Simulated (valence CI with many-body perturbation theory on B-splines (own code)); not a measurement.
## E1 line list for Sg II

Computed by configuration interaction combined with many-body perturbation theory (CI+MBPT): five valence electrons over a frozen Dirac-Fock core [Rn] 5f14, radial functions for each j: 7 s, 7 p, 8 d, 6 f, 4 g, 1 h, with the one-electron correlation potential Σ1, the two-electron term Σ2, the three-electron term Σ3, Breit, model QED; selected CI, second order for the rest, scaled by the run's own slope (own B-spline code, finite nucleus).

For open d shells near neutrality this method errs by about 400 cm⁻¹ on average, and by 1,000 to 3,000 in the worst levels. Among the levels kept, up to 1300 cm⁻¹ of a level comes from second order outside the variational space, and about a tenth of that is noise between levels of different J, which matters for small intervals.

Lines 51 to 100 of 111 in falling wavelength, among levels below 4.775 eV, chosen from the strongest by gf and those to the six lowest levels. Wavelengths and rates use the calculated energies, so an error of 400 cm⁻¹ moves a line at 729.4 nm by 2.9 % and its rate by three times that or more. Electric multipoles are in the length gauge, E1 and E2 with the static RPA response of the core. Weak lines are less certain than strong ones. Lines between different terms over intervals too small for the method are left out, as are lines whose strength nearly cancels. The highest levels of a list are the least certain.

Levels are named by their leading jj configuration (3d3/2^4 stands for four electrons in 3d with j = 3/2), which in mixed levels can hold well under half, so a name can repeat and another be missing. Letters in brackets count levels of one name in rising energy.

| λ vac (nm) | Upper | Lower | A (s⁻¹) | log gf | Branch % |
| --- | --- | --- | --- | --- | --- |
| 729.4 | (6d3/2 6d5/2 7s^2 7p1/2) J=5/2 | (6d3/2 6d5/2^2 7s^2) J=5/2 [b] | 6.15e+03 | -3.53 | 0.1 |
| 714.9 | (6d3/2 6d5/2 7s^2 7p1/2) J=3/2 | (6d3/2 6d5/2^2 7s^2) J=3/2 [a] | 1.84e+03 | -4.25 | 0.0 |
| 704.7 | (6d3/2^2 6d5/2 7s 7p1/2) J=7/2 | (6d3/2 6d5/2^2 7s^2) J=9/2 | 2.18e+03 | -3.89 | 0.2 |
| 677.2 | (6d3/2^3 7s 7p1/2) J=3/2 | (6d3/2^2 6d5/2 7s^2) J=1/2 | 3.91e+03 | -3.97 | 5.1 |
| 668.2 | (6d3/2^2 7s^2 7p1/2) J=5/2 | (6d3/2^3 6d5/2 7s) J=3/2 [a] | 1.99e+03 | -4.10 | 4.0 |
| 666.4 | (6d3/2 6d5/2 7s^2 7p1/2) J=5/2 | (6d3/2 6d5/2^2 7s^2) J=3/2 [a] | 3.70e+04 | -2.83 | 0.4 |
| 665.8 | (6d3/2^2 6d5/2 7s 7p1/2) J=7/2 | (6d3/2 6d5/2^2 7s^2) J=5/2 [b] | 2.58e+03 | -3.86 | 0.2 |
| 662.6 | (6d3/2^3 7s 7p1/2) J=3/2 | (6d3/2^3 6d5/2 7s) J=3/2 [a] | 2.03e+04 | -3.27 | 26.3 |
| 620.5 | (6d3/2^3 7s 7p1/2) J=1/2 | (6d3/2^2 6d5/2 7s^2) J=1/2 | 6.30e+04 | -3.14 | 2.7 |
| 614.2 | (6d3/2^2 6d5/2 7s 7p1/2) J=3/2 | (6d3/2 6d5/2^2 7s^2) J=5/2 [a] | 1.36e+03 | -4.51 | 0.0 |
| 608.3 | (6d3/2^3 7s 7p1/2) J=1/2 | (6d3/2^3 6d5/2 7s) J=3/2 [a] | 4.99e+02 | -5.26 | 0.0 |
| 606.6 | (6d3/2^2 6d5/2 7s 7p1/2) J=5/2 | (6d3/2^2 6d5/2^2 7s) J=7/2 [a] | 9.18e+03 | -3.52 | 0.1 |
| 602.7 | (6d3/2^2 7s^2 7p1/2) J=5/2 | (6d3/2^2 6d5/2 7s^2) J=7/2 | 3.01e+04 | -3.01 | 60.6 |
| 596.0 | (6d3/2^2 6d5/2 7s 7p1/2) J=5/2 | (6d3/2 6d5/2^2 7s^2) J=5/2 [a] | 1.88e+04 | -3.22 | 0.2 |
| 571.2 | (6d3/2 6d5/2 7s^2 7p1/2) J=3/2 | (6d3/2 6d5/2^2 7s^2) J=5/2 [a] | 3.33e+04 | -3.19 | 0.2 |
| 564.6 | (6d3/2^2 6d5/2 7s 7p1/2) J=7/2 | (6d3/2 6d5/2^2 7s^2) J=7/2 [a] | 1.50e+04 | -3.24 | 1.3 |
| 548.5 | (6d3/2 6d5/2 7s^2 7p1/2) J=5/2 | (6d3/2^2 6d5/2^2 7s) J=7/2 [a] | 1.63e+03 | -4.35 | 0.0 |
| 538.6 | (6d3/2^2 6d5/2 7s 7p1/2) J=7/2 | (6d3/2^3 6d5/2 7s) J=9/2 | 3.12e+03 | -3.96 | 0.3 |
| 522.9 | (6d3/2^2 7s^2 7p1/2) J=5/2 | (6d3/2^2 6d5/2 7s^2) J=3/2 | 6.65e+02 | -4.79 | 1.3 |
| 519.5 | (6d3/2^3 7s 7p1/2) J=3/2 | (6d3/2^2 6d5/2 7s^2) J=3/2 | 2.63e+04 | -3.37 | 34.2 |
| 519.1 | (6d3/2^2 6d5/2 7s 7p1/2) J=5/2 | (6d3/2^2 6d5/2^2 7s) J=5/2 [a] | 3.04e+04 | -3.13 | 0.3 |
| 511.7 | (6d3/2^2 6d5/2 7s 7p1/2) J=7/2 | (6d3/2^2 6d5/2^2 7s) J=7/2 [a] | 2.93e+04 | -3.04 | 2.6 |
| 504.2 | (6d3/2^2 6d5/2 7s 7p1/2) J=7/2 | (6d3/2 6d5/2^2 7s^2) J=5/2 [a] | 1.01e+03 | -4.51 | 0.1 |
| 496.5 | (6d3/2^2 6d5/2 7s 7p1/2) J=1/2 | (6d3/2^2 6d5/2 7s^2) J=1/2 | 6.15e+04 | -3.34 | 6.2 |
| 488.7 | (6d3/2^2 6d5/2 7s 7p1/2) J=1/2 | (6d3/2^3 6d5/2 7s) J=3/2 [a] | 1.61e+05 | -2.94 | 16.2 |
| 485.5 | (6d3/2^3 7s 7p1/2) J=1/2 | (6d3/2^2 6d5/2 7s^2) J=3/2 | 2.55e+03 | -4.74 | 0.1 |
| 485.2 | (6d3/2^2 6d5/2 7s 7p1/2) J=3/2 | (6d3/2^3 6d5/2 7s) J=3/2 [a] | 4.83e+03 | -4.17 | 0.1 |
| 482.9 | (6d3/2^2 7s^2 7p1/2) J=5/2 | (6d3/2^2 6d5/2 7s^2) J=5/2 | 8.20e+03 | -3.76 | 16.5 |
| 480.0 | (6d3/2^3 7s 7p1/2) J=3/2 | (6d3/2^2 6d5/2 7s^2) J=5/2 | 9.34e+03 | -3.89 | 12.1 |
| 473.7 | (6d3/2^2 6d5/2 7s 7p1/2) J=5/2 | (6d3/2^3 6d5/2 7s) J=3/2 [a] | 1.40e+04 | -3.55 | 0.2 |
| 464.8 | (6d3/2 6d5/2 7s^2 7p1/2) J=3/2 | (6d3/2^2 6d5/2 7s^2) J=1/2 | 5.24e+04 | -3.17 | 0.3 |
| 457.9 | (6d3/2 6d5/2 7s^2 7p1/2) J=3/2 | (6d3/2^3 6d5/2 7s) J=3/2 [a] | 1.68e+02 | -5.68 | 0.0 |
| 448.0 | (6d3/2^2 6d5/2 7s 7p1/2) J=7/2 | (6d3/2^2 6d5/2^2 7s) J=5/2 [a] | 4.22e+04 | -2.99 | 3.7 |
| 439.9 | (6d3/2^2 6d5/2 7s 7p1/2) J=5/2 | (6d3/2^2 6d5/2 7s^2) J=7/2 | 3.37e+04 | -3.23 | 0.4 |
| 437.5 | (6d3/2 6d5/2 7s^2 7p1/2) J=5/2 | (6d3/2^3 6d5/2 7s) J=3/2 [a] | 1.55e+04 | -3.57 | 0.2 |
| 436.5 | (6d3/2^3 7s 7p1/2) J=3/2 | (6d3/2^4 7s) J=1/2 [a] | 1.35e+04 | -3.81 | 17.5 |
| 420.9 | (6d3/2^2 6d5/2 7s 7p1/2) J=7/2 | (6d3/2^2 6d5/2 7s^2) J=9/2 | 1.37e+04 | -3.54 | 1.2 |
| 412.3 | (6d3/2^3 7s 7p1/2) J=1/2 | (6d3/2^4 7s) J=1/2 [a] | 1.82e+05 | -3.03 | 7.7 |
| 408.5 | (6d3/2 6d5/2 7s^2 7p1/2) J=5/2 | (6d3/2^2 6d5/2 7s^2) J=7/2 | 1.45e+05 | -2.66 | 1.5 |
| 406.1 | (6d3/2^2 6d5/2 7s 7p1/2) J=1/2 | (6d3/2^2 6d5/2 7s^2) J=3/2 | 2.42e+05 | -2.92 | 24.4 |
| 403.7 | (6d3/2^2 6d5/2 7s 7p1/2) J=3/2 | (6d3/2^2 6d5/2 7s^2) J=3/2 | 6.58e+05 | -2.19 | 9.6 |
| 395.8 | (6d3/2^2 6d5/2 7s 7p1/2) J=5/2 | (6d3/2^2 6d5/2 7s^2) J=3/2 | 3.82e+03 | -4.27 | 0.0 |
| 387.7 | (6d3/2^2 6d5/2 7s 7p1/2) J=7/2 | (6d3/2^2 6d5/2 7s^2) J=7/2 | 2.81e+04 | -3.29 | 2.5 |
| 384.7 | (6d3/2 6d5/2 7s^2 7p1/2) J=3/2 | (6d3/2^2 6d5/2 7s^2) J=3/2 | 2.91e+05 | -2.59 | 1.9 |
| 379.4 | (6d3/2^2 6d5/2 7s 7p1/2) J=3/2 | (6d3/2^2 6d5/2 7s^2) J=5/2 | 1.15e+06 | -2.00 | 16.7 |
| 372.4 | (6d3/2^2 6d5/2 7s 7p1/2) J=5/2 | (6d3/2^2 6d5/2 7s^2) J=5/2 | 7.16e+02 | -5.05 | 0.0 |
| 370.2 | (6d3/2 6d5/2 7s^2 7p1/2) J=5/2 | (6d3/2^2 6d5/2 7s^2) J=3/2 | 6.56e+05 | -2.09 | 6.7 |
| 362.6 | (6d3/2 6d5/2 7s^2 7p1/2) J=3/2 | (6d3/2^2 6d5/2 7s^2) J=5/2 | 5.26e+03 | -4.38 | 0.0 |
| 360.8 | (6d3/2^2 7s^2 7p1/2) J=5/2 | (6d3/2^3 7s^2) J=3/2 | 4.24e+03 | -4.30 | 8.5 |
| 359.2 | (6d3/2^3 7s 7p1/2) J=3/2 | (6d3/2^3 7s^2) J=3/2 | 1.23e+03 | -5.02 | 1.6 |

(1) How does gf follow from A for the line at 480.0 nm?

Results:

(1) gf = 1.4992 × (2J+1)_upper × A / σ², with σ = 20835 cm⁻¹ and 2J+1 = 4: gf = 0.000129.

Run time: the calculation behind this took 15 min of wall time on one thread of Intel Xeon at 2.3 GHz. The host was shared with other jobs.
